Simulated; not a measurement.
Reactions of C5H12O (`CCCOCC`).

Calculated with an electronic-structure code (gas phase, PBE0-D4/def2-TZVP geometries, no zero-point term in ΔE). CCSD(T)/CBS adds triple-zeta CCSD(T) − MP2 to the extrapolated MP2 energy (def2 sets, frozen cores). This one scheme is used for every species. Functionals use def2-TZVPP. For Se outer-core shells are correlated without core-valence functions, which leaves a few kJ/mol of doubt a bond. Scalar relativity is left out up to krypton. Each species was taken in one conformer, which may not be the lowest.

| reaction | CCSD(T)/CBS(def2) (kJ/mol) |
| --- | --- |
| `CCCOCC` + `NC[SiH2]O` → `CO[SiH2]CN` + `CCOCC` | 60 |
| `CCCOCC` + `CCC(=O)O` → `CCOCOC(=O)CC` + `CC` | ? |
| `CCCOCC` + NH₃ → `CCCN` + `CCO` | 5 |
| `CCCOCC` + `C=C(O)Cl` → `C=C(Cl)OCC` + `CCCO` | -2 |
| `CCCOCC` + `OB(O)S` → `CCSB(O)O` + `CCOC` | 7 |
| `CCCOCC` + `[SiH3][SeH]` → `CC[Se][SiH3]` + `CCOC` | ? |
| `CCCOCC` + `COB(O)S` → `COB(S)OC` + `CCCOC` | 62 |
| `CCCOCC` + `OB(S)S` → `COB(S)S` + `CCOCC` | 48 |
| `CCCOCC` + H₂S → `CCCS` + `CCO` | ? |
| `CCCOCC` + `S=CS` → `CCSC=S` + `CCCO` | -34 |

Fill in the missing values. (Estimate.)

Computed: `CCCOCC` + `CCC(=O)O` → `CCOCOC(=O)CC` + `CC`: +20.1 kJ/mol; `CCCOCC` + `[SiH3][SeH]` → `CC[Se][SiH3]` + `CCOC`: +10.1 kJ/mol; `CCCOCC` + H₂S → `CCCS` + `CCO`: -22.5 kJ/mol.

Largest T1 diagnostic: 0.018, for `S=CS`.

Wall-clock times of runs on species here (3 to 21 atoms): PBE0-D4/def2-TZVPP single point (27 runs), 0.25 to 21 s each on 2 to 4 threads, plus one NVIDIA H100 GPU for 5 of the runs; PBE0-D4/def2-TZVP vibrational analysis (16 runs), 2.9 s to 5.2 min each on 2 to 4 threads. They ran on various AMD EPYC, Arm Neoverse and Intel Xeon processors (where recorded). Some hosts and some GPUs were shared, and the program was a development build.
